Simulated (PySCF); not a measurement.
H3GeO4, charge +1, triplet, at a GFN2-xTB geometry of the parent state (a state made from the parent by changing its charge; the spin is typed, not shown lowest).

Here is a job for PySCF.
```python
from pyscf import gto, scf, dft

mol = gto.M(
    atom='''
O    -1.503429    0.748209    0.104068
Ge    0.003752    0.054678    0.080688
O    -0.475119   -0.882813   -1.355329
O     1.373870    0.996489   -0.330802
O     0.429700   -0.991999    1.354218
H    -1.326675   -1.320612   -1.309152
H     1.246624    1.642474   -1.024330
H     1.359802   -1.030646    1.574221
''',
    basis='sto-3g',
    charge=1,
    spin=2,
    verbose=4,
)

mf = dft.UKS(mol)
mf.xc = 'b3lyp'
mf.kernel()
```

Question: What <S^2> does B3LYP/STO-3G (PySCF) give?

Answer: 2.014

Question: Give the HOMO energy at the level B3LYP/STO-3G.

Answer: -11.36 eV

Question: Estimate the nuclear repulsion energy that B3LYP/STO-3G returns for this input.

Answer: 437.3116 Eh

Question: What Mulliken (on the basis functions themselves) charges in atom order does B3LYP/STO-3G give?

Answer: O1 -0.09, Ge2 1.19, O3 -0.24, O4 -0.35, O5 -0.37, H6 0.30, H7 0.27, H8 0.28

These values belong to the state on which the SCF converged, which isn't shown to be the lowest.

Question: Roughly what does it cost on one core?

Answer: about 15 core-seconds (a rough figure).
